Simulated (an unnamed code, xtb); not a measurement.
One start relaxed at several levels (xtb for GFN2-xTB, else the unnamed code in def2-TZVP with def2 ECPs; the unnamed code runs restricted): SbF5 (intended: SMILES [F][Sb]([F])([F])([F])[F]), positions of Sb1 and F6 exchanged.

```xyz
6

Sb     1.4224    -0.7681     1.0097
F      1.0279     1.5685    -0.2548
F     -1.0306    -1.5635     0.2700
F     -1.3552     1.0349     0.8527
F     -0.0648    -0.2732    -1.8798
F      0.0003     0.0014     0.0024
```
Charge 0, spin multiplicity 1.

Bonds are judged by distance (1.2 times the sum of covalent radii, 1.32 for bridging hydrogen, 1.5 where pieces are held stiffly; atoms across a flat four-ring of two O, N, S or halogen bridges, and doubly bridged s-block atoms, are not joined).

```csv
level,first stationary point,lowering from it (kcal/mol),final structure,point group,F–F bonds (Å),F–Sb bonds (Å),lowest mode (cm⁻¹),"rough cost (core-s, shared machine)"
GFN2-xTB,minimum,0.0,same bonds,D3h,-,1.894 to 1.905,22,-
PBE,minimum,0.0,same bonds,D3h,-,1.882 to 1.891,88,300
B3LYP (VWN5),very flat minimum (lowest mode 2 cm⁻¹; its symmetry is not resolved),0.0,"complex of F3Sb + F2 (closest contact F···F 2.7 Å), FF.[F][Sb]([F])[F]",Cs,1.399,1.902 to 1.905,2,600
```

GFN2-xTB, PBE: The atoms move far (RMSD 1.36 Å from start to end): Sb returns to the centre and the trigonal bipyramid forms.
B3LYP (VWN5): Another start of this set ends 91.1 kcal/mol lower at this level (the intended structure, SMILES [F][Sb]([F])([F])([F])[F]; D3h).
B3LYP (VWN5): Distances between the pieces and their soft modes are only loosely converged.
